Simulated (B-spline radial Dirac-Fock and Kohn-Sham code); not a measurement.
**Magnetic form factor of the 5f shell of Lr³⁺**

System: the Lr³⁺ ion, [Rn] 5f13 6d1 (an excited configuration).

Input of the calculation (task.json; shells as n, l, electrons):

```json
{"items": [{
  "Z": 103,
  "q": 3,
  "cfg": [[1, 0, 2], [2, 0, 2], [2, 1, 6], [3, 0, 2], [3, 1, 6], [3, 2, 10], [4, 0, 2], [4, 1, 6], [4, 2, 10], [4, 3, 14], [5, 0, 2], [5, 1, 6], [5, 2, 10], [5, 3, 13], [6, 0, 2], [6, 1, 6], [6, 2, 1]],
  "A": 266,
  "rrms": 5.9465,
  "do": ["scatter"],
  "s": [0.0, 0.09, 0.11, 0.13, 0.16, 0.18, 0.22, 0.26, 0.31, 0.37, 0.44, 0.52, 0.62, 0.73, 0.87, 1.04, 1.23, 1.46, 1.74, 2.07, 2.46, 2.92, 3.47],
  "pz": [0, 0.1, 0.14, 0.2, 0.29, 0.41, 0.58, 0.82, 1.2, 1.6, 2.3, 3.3, 4.7, 6.7, 9.5, 13.0, 19.0, 27.0, 38.0, 54.0, 77.0],
  "hv_scatter": [1000, 8047.8, 10000, 20000, 30000, 50000, 200000, 1000000]
}]}
```

Run with: `python xray_run.py task.json out`

Method: relativistic Hartree-Fock (Dirac-Fock) wave functions, averaged over the configuration. Computed with a radial finite-basis atomic code. ⟨j_K⟩ is the integral of the 5f radial density with the spherical Bessel function j_K(4πsr), s = sin θ/λ.

```csv
s (Å⁻¹),⟨j0⟩,⟨j2⟩,⟨j4⟩,⟨j6⟩
0,1.0000,0.0000,0.0000,0.0000
0.09,0.9380,0.0244,0.0003,0.0000
0.11,0.9090,0.0356,0.0006,0.0000
0.13,0.8755,0.0482,0.0012,0.0000
0.16,0.8183,0.0692,0.0025,0.0001
0.18,0.7764,0.0841,0.0038,0.0001
0.22,0.6867,0.1143,0.0077,0.0004
0.26,0.5935,0.1431,0.0132,0.0009
0.31,0.4785,0.1743,0.0225,0.0022
0.37,0.3514,0.2014,0.0364,0.0047
0.44,0.2263,0.2171,0.0545,0.0095
0.52,0.1185,0.2156,0.0749,0.0171
0.62,0.0332,0.1923,0.0955,0.0288
0.73,-0.0113,0.1519,0.1086,0.0423
0.87,-0.0222,0.0970,0.1102,0.0571
1.04,-0.0061,0.0437,0.0954,0.0676
1.23,0.0159,0.0093,0.0687,0.0687
1.46,0.0291,-0.0044,0.0372,0.0588
```

Radial moments of the shell: ⟨r²⟩ = 1.077, ⟨r⁴⟩ = 2.211, ⟨r⁶⟩ = 8.200 in powers of bohr.
